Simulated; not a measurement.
Two isomers of C2H8O2Si: A = `OC(O)C[SiH3]`, B = `OCCO[SiH3]`.

Program: an electronic-structure code. Geometries: PBE0-D4/def2-TZVP. ΔE: electronic, gas phase. CBS: MP2 limit from def2 TZ/QZ plus the TZ coupled-cluster correction, frozen cores. Functionals use def2-TZVPP. Each species was taken in one conformer, which may not be the lowest.

Which is lower in electronic energy at CCSD(T)/CBS, and by how much? (Estimate.)

The program gave: B, by 11.5 kcal/mol.

Give E(B) − E(A) in kcal/mol with r2SCAN-D4, PBE0-D4, CCSD(T)/def2-TZVPP, MP2/def2-TZVPP, CCSD/def2-TZVPP, PBE-D4, HF/def2-TZVPP. (Estimate.)

The calculation gave: r2SCAN-D4 -10.3, PBE0-D4 -9.4, CCSD(T)/def2-TZVPP -11.3, MP2/def2-TZVPP -11.5, CCSD/def2-TZVPP -12.2, PBE-D4 -8.5, HF/def2-TZVPP -17.2. None reverses the order clearly.

Largest T1 diagnostic: 0.011.

In def2-TZVPP, CCSD(T) changes the Hartree–Fock value by +5.9 kcal/mol (the triples alone add +0.9 kcal/mol) and MP2 changes it by +5.7 kcal/mol. The D4 term adds +0.9 kcal/mol with B3LYP and +0.5 kcal/mol with PBE0; it sums over pairs of atoms, weighted by their polarisabilities, and B3LYP, whose exchange is more repulsive, gets the larger term.

B3LYP here is the variant with VWN-RPA as its local correlation; programs differ in this.

Wall times of runs on species here (13 atoms): PBE-D4/def2-TZVPP single point (2 runs), 2.8 to 3.7 s each; r2SCAN-D4/def2-TZVPP single point (2 runs), 6 to 7 s each; PBE0-D4/def2-TZVP relaxation (2 runs), 28 to 31 s each; CCSD(T)/def2-TZVPP single point (2 runs), 4.6 to 4.7 min each. They ran on 4 threads of Arm Neoverse V1. The hosts were shared, so the times are rough. The program was a development build.
